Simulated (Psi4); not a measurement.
aluminum atom (Al), doublet.

The Psi4 input:
```
memory 2 GB

molecule mol {
0 2
Al    0.000000    0.000000    0.000000
}

set {
  basis pcseg-1
  reference uks
}

energy('b2plyp')
print_variables()
```

What does this run give for the total energy, number of basis functions, SCF-reference <S^2>?


| Quantity | Result |
|---|---|
| total energy | -242.228476 Ha |
| number of basis functions | 18 |
| SCF-reference <S^2> | 0.752 |

These values belong to the state on which the SCF converged, which isn't shown to be the lowest.
